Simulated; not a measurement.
Reactions of `BC=C[Se][SiH3]`.

Computed with an electronic-structure code on PBE0-D4/def2-TZVP structures; ΔE is electronic, products minus reactants. CCSD(T)/CBS is the MP2 limit (def2-TZVPP, def2-QZVPP) plus CCSD(T) − MP2 in def2-TZVPP, frozen cores. This one scheme is used for every species. Double bonds are as drawn, so ΔE can hold a change between cis and trans. Functionals use def2-TZVPP. For Ga, Ge, Se outer-core shells are correlated without core-valence functions, which leaves a few kJ/mol of doubt a bond. Scalar relativity is left out up to krypton. One conformer a species, not always the lowest.

| reaction | PBE0-D4 (eV) | CCSD(T)/CBS(def2) (eV) |
| --- | --- | --- |
| `B/C=C/[Se][SiH3]` + `CC` → `CC[Se][SiH3]` + `BC=C` | 0.26 | 0.17 |
| `B/C=C/[Se][SiH3]` + `[SiH3][GeH3]` → `[SiH3][Se][GeH3]` + `B/C=C/[SiH3]` | -0.58 | -0.70 |
| `B/C=C/[Se][SiH3]` + `[Cl][GaH2]` → `[SiH3][Se][GaH][Cl]` + `BC=C` | -1.40 | -1.49 |
| `B/C=C/[Se][SiH3]` + `C[SiH3]` → `[SiH3]C[Se][SiH3]` + `BC=C` | 0.34 | 0.24 |

Largest T1 diagnostic: 0.012, for `[Cl][GaH2]`.

Wall times of runs on species here: CCSD(T)/def2-QZVPP single point (2 runs), 14 s to 4.8 min each. They ran on 2 to 4 threads of Arm Neoverse V2 (where recorded). Some shared hosts; development build.
